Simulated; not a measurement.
Question: Md2+, 99 electrons, occupied as [Rn] 5f13 (the NIST ground configuration). Method: scalar-relativistic Kohn-Sham, PBE, spin-polarised, spherical densities, point nucleus; open shells are filled with parallel spins first (spin-orbit coupling, left out, can overturn this in heavy ions); computed with a radial shooting solver on a logarithmic mesh with Libxc functionals. Some entries of the table are withheld. Estimate them.

orbital,occ.,eigenvalue (Ry),r(max) (bohr)
1s down,1,-10782.82,0.006740
1s up,1,-10782.82,0.006740
2s up,1,-2092.889,0.04142
2s down,1,-2092.889,0.04142
2p up,3,-1669.103,0.03660
2p down,3,-1669.103,0.03660
3s up,1,-544.2501,0.1182
3s down,1,-544.2393,0.1182
3p up,3,-429.2455,0.1237
3p down,3,-429.2339,0.1237
3d up,5,-344.7387,0.1016
3d down,5,-344.7295,0.1016
4s up,1,-146.5529,0.2622
4s down,1,-146.5460,0.2622
4p up,3,-109.2065,0.2855
4p down,3,-109.2009,0.2855
4d up,5,-77.00107,0.2879
4d down,5,-76.99476,0.2879
4f up,7,-44.64179,0.2458
4f down,7,-44.63156,0.2458
5s up,1,-34.57217,0.5324
5s down,1,-34.54082,0.5323
5p up,3,-22.58776,0.5983
5p down,3,-22.54790,0.5982
5d up,5,-11.51808,0.6662
5d down,5,-11.47261,0.6659
6s up,1,-5.68172,1.116
6s down,1,-5.64359,1.116
6p up,3,-2.96743,1.372
6p down,3,-2.94155,1.374
5f up,7,-1.51421,(1)
5f down,6,-1.47171,(2)
7s up,0,-1.17568,2.833
7s down,0,-1.17022,2.842
6d up,0,-0.95727,(3)
6d down,0,-0.94817,(4)

Answer: 
(1) 5f up r(max) (bohr): 0.8042
(2) 5f down r(max) (bohr): 0.8042
(3) 6d up r(max) (bohr): 2.084
(4) 6d down r(max) (bohr): 2.097

The calculation behind this took 0.4 s on one thread (processor not recorded).
